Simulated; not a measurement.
C2H9AlAsCl (`[CH3][Al-]([CH3])([Cl])[AsH3+]`). Charge 0, multiplicity 1. The structure was optimised at the PBE0-D4/def2-TZVP level.

```xyz
14

C     1.598   -1.086    0.700
Al    0.077    0.137    0.801
C     0.178    2.025    0.301
Cl   -1.404   -0.348    2.280
As   -1.385   -0.796   -1.274
H     2.156   -0.975   -0.236
H     2.300   -0.884    1.516
H     1.298   -2.134    0.792
H    -0.810    2.483    0.203
H     0.717    2.175   -0.640
H     0.715    2.591    1.070
H    -0.861   -1.886   -2.177
H    -1.862    0.127   -2.369
H    -2.717   -1.429   -0.966
```

Q: What is the dipole moment at r2SCAN/def2-TZVPP? (Best estimate.)

A: The calculation gave: 4.26 D, with components (-0.48, -0.76, -4.17) D in this frame, pointing from negative to positive charge.

Q: And with PBE, B3LYP, ωB97M-V? (An estimate is asked.)

A: The calculation gave: PBE 4.11 D, B3LYP 4.16 D, ωB97M-V 4.20 D.

Q: Give the Mulliken charges with r2SCAN, ωB97M-V, B3LYP in def2-TZVPP. (Estimate.)

A: the program gave:
| atom | r2SCAN | ωB97M-V | B3LYP |
| --- | --- | --- | --- |
| C1 | -0.41 | -0.55 | -0.46 |
| Al2 | 0.62 | 0.57 | 0.57 |
| C3 | -0.41 | -0.55 | -0.46 |
| Cl4 | -0.34 | -0.30 | -0.33 |
| As5 | 0.10 | 0.02 | 0.12 |
| H6 | 0.05 | 0.10 | 0.08 |
| H7 | 0.07 | 0.11 | 0.09 |
| H8 | 0.06 | 0.10 | 0.08 |
| H9 | 0.06 | 0.10 | 0.08 |
| H10 | 0.05 | 0.10 | 0.08 |
| H11 | 0.07 | 0.11 | 0.09 |
| H12 | 0.02 | 0.05 | 0.02 |
| H13 | 0.02 | 0.05 | 0.02 |
| H14 | 0.03 | 0.06 | 0.03 |

B3LYP here is the variant with VWN-RPA as its local correlation; programs differ in this.

Wall-clock times of runs on this molecule (14 atoms): PBE0-D4/def2-TZVPP single point, 4.7 s; B97M-V/def2-TZVPP single point, 10 s; wB97M-V/def2-TZVPP single point, 16 s; PBE0-D4/def2-TZVP relaxation, 27 s; PBE0-D4/def2-TZVP vibrational analysis, 4.6 min. They ran on 4 threads of Intel Xeon Platinum 8488C. The hosts were shared with other jobs. The program was a development build.
